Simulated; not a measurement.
Reaction (formal exchange of groups at the Si–H bond): `[SiH3]CS` + `C[CH](C)[SbH2]` → `SC[SiH2][SbH2]` + propane

Isolated molecules relaxed with PBE0-D4/def2-TZVP; ΔE leaves out vibrations. CBS: MP2 limit from def2 TZ/QZ plus the TZ coupled-cluster correction, frozen cores. Functionals use def2-TZVPP. B3LYP here is the variant with VWN-RPA as its local correlation; programs differ in this. def2 core potentials past Kr. For Sb outer-core shells are correlated without core-valence functions, which leaves a few kJ/mol of doubt a bond. Each species was taken in one conformer, which may not be the lowest.

| level | ΔE (kJ/mol) | difference from CCSD(T)/CBS |
| --- | --- | --- |
| PBE-D4 | -75.0 | -10.0 |
| r2SCAN-D4 | -73.3 | -8.3 |
| PBE0-D4 | -76.8 | -11.8 |
| B3LYP-D4 | -69.2 | -4.2 |
| ωB97X-V | -67.8 | -2.8 |
| ωB97M-V | -67.4 | -2.4 |
| B2PLYP | -68.7 | -3.7 |
| PBE | -77.7 | -12.7 |
| r2SCAN | -73.8 | -8.8 |
| PBE0 | -78.8 | -13.8 |
| B3LYP | -73.8 | -8.8 |
| HF/def2-TZVPP | -73.6 | -8.6 |
| MP2/def2-TZVPP | -60.2 | 4.8 |
| SCS-MP2/def2-TZVPP | -58.7 | 6.3 |
| CCSD/def2-TZVPP | -63.5 | 1.5 |
| CCSD(T)/def2-TZVPP | -61.7 | 3.3 |
| HF/def2-QZVPP | -72.8 | -7.8 |
| MP2/def2-QZVPP | -61.8 | 3.2 |
| SCS-MP2/def2-QZVPP | -60.4 | 4.6 |
| HF/CBS(def2) | -72.7 | -7.7 |
| MP2/CBS(def2) | -63.4 | 1.6 |
| CCSD/CBS(def2) | -66.7 | -1.7 |
| CCSD(T)/CBS | -65.0 | 0 |

Largest T1 diagnostic among the species: 0.013.

In def2-TZVPP, CCSD(T) changes the Hartree–Fock value by +11.9 kJ/mol (the triples alone add +1.7 kJ/mol) and MP2 changes it by +13.4 kJ/mol. The D4 term adds +4.6 kJ/mol with B3LYP and +2.1 kJ/mol with PBE0; it sums over pairs of atoms, weighted by their polarisabilities, and B3LYP, whose exchange is more repulsive, gets the larger term.

CCSD(T)/CBS has its own doubt, a few kJ/mol and more with outer-core shells, so smaller differences from it don't rank the levels.

Wall-clock times of runs on species here (9 to 13 atoms): PBE-D4/def2-TZVPP single point (4 runs), 1.6 to 3.1 s each; B3LYP-D4/def2-TZVPP single point (4 runs), 2.9 to 6.5 s each; wB97X-V/def2-TZVPP single point (4 runs), 4.3 to 11 s each; wB97M-V/def2-TZVPP single point (4 runs), 6.5 to 15 s each; MP2/def2-QZVPP single point (4 runs), 17 to 27 s each; PBE0-D4/def2-TZVP vibrational analysis (3 runs), 99 s to 1.8 min each. They ran on 2 to 4 threads of Arm Neoverse V1 (where recorded). Some hosts were shared, so the times are rough. The program was a development build.
